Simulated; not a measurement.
The gradient vanishes at this geometry of F2H6Si3 (drawn as F[SiH2][Si@@H](F)[SiH3]) (point group C1).

```xyz
11

F      1.6204    -1.7298     1.9765
Si     1.6861    -0.5997     0.8401
Si    -0.2490    -0.7563    -0.5215
F     -1.1458    -1.9868     0.0038
Si    -1.5046     1.2250    -0.4891
H      1.7635     0.7220     1.5165
H      2.9305    -0.8056     0.0539
H      0.1549    -1.0631    -1.9226
H     -2.6954     1.1303    -1.3740
H     -0.6199     2.3186    -0.9790
H     -1.9409     1.5453     0.8954
```
Charge 0, spin multiplicity 1.

Q: Minimum or saddle, according to PBE0/def2-TZVP, restricted?

A: First-order saddle, 48i cm⁻¹. Modes (cm⁻¹): 48i, 80, 101, 119, 164, 254, 371, 426, 436, 521, 553, 717 (the lowest ones). The lowest imaginary mode moves mainly H6, H7, F1. Stepping along it and relaxing lowers the energy by 6.89 kJ/mol: the bonds are kept (that point against this one: another conformation, F–Si–Si–F torsions 76° against 1°), and the point group is then C1 (minimum).
